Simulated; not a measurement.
## Match the barriers

Saddle point of C₃H₁₁ClSi, singlet (C₃H₁₀Si (C[SiH](C)C) + HCl → C₂H₇ClSi (C[SiH](C)Cl) + CH₄; bonds formed: Si1–Cl7, C2–H6; bonds broken: Si1–C2, H6–Cl7), PBE0-D4/def2-TZVP structure:

Si1  (-0.273, 0.144, -0.562)
C2  (-0.654, 0.305, 1.599)
C3  (-0.320, -1.730, -0.401)
C4  (1.458, 0.586, -1.061)
H5  (-1.468, 0.473, -1.358)
H6  (-0.596, 1.262, 0.844)
Cl7  (-0.507, 2.771, -0.159)
H8  (-0.793, 1.063, 2.378)
H9  (-1.542, -0.322, 1.576)
H10  (0.248, -0.254, 1.839)
H11  (0.473, -2.139, 0.229)
H12  (-1.281, -2.111, -0.050)
H13  (-0.167, -2.121, -1.414)
H14  (1.998, -0.299, -1.407)
H15  (1.433, 1.349, -1.838)
H16  (1.992, 1.024, -0.214)
(Å)

Program: an electronic-structure code. Basis: def2-TZVPP, with def2-QZVPP for the basis limit. Cores are frozen in the correlated methods. B3LYP uses VWN-RPA correlation. Extrapolation: Hartree–Fock as exp(−7.88 √X), correlation as X^−2.97. Four methods, as single points on the PBE0-D4 structures, gave these electronic barriers from the start structure: 1.282, 1.761, 1.894, 2.309 eV.

**Question.** The methods were, in alphabetical order, B3LYP-D4, BHLYP-D4, HF, SPW92. Which gave which? (A judgement: the text doesn't fix the answer.)

**Answer.** By the calculation: SPW92 1.282; B3LYP-D4 1.761; BHLYP-D4 1.894; HF 2.309 eV. For comparison, CCSD(T) at an estimated basis limit (MP2 extrapolated from triple and quadruple zeta, plus CCSD(T) − MP2 in triple zeta) gives 1.766 eV.

T1 diagnostic: at most 0.011.

For scale, one of the runs: CCSD(T)/def2-TZVPP, 331 basis functions, launched by `dft run in.yaml --threads 8 --pin off --events-out ev --progress --plain --max-ram 19148MiB`. The run took 6.1 min on 8 CPU threads of an Intel Xeon (shared host), with 14 GiB of host memory at its peak.
